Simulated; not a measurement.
IrH(CO)4 (C4HIrO4). Total charge 0; singlet. Geometry relaxed at PBE-D4/def2-SVP.

Cartesian coordinates in Å:
```
Ir -0.053 0.016 -0.127
H -0.683 0.202 -1.632
C 0.707 -0.212 1.688
O 1.149 -0.345 2.745
C 1.475 0.927 -0.918
O 2.348 1.471 -1.447
C -0.313 -1.874 -0.517
O -0.492 -2.979 -0.809
C -1.600 1.080 0.388
O -2.538 1.715 0.629
```

In the def2 sets Ir takes a core potential; there is no spin–orbit coupling.

Estimate the harmonic wavenumbers at RKS PBE-D4/def2-SVP (unscaled). Is this a minimum?

55, 55, 78, 78, 79, 287, 287, 326, 368, 368, 411, 463, 474, 474, 495, 495, 515, 763, 764, 2023, 2049, 2049, 2092, 2148 cm⁻¹. Yes, no mode is imaginary beyond noise. Zero-point energy 102.9 kJ/mol. It took 93 s on 4 threads of Intel Xeon Platinum 8259CL on a shared host.
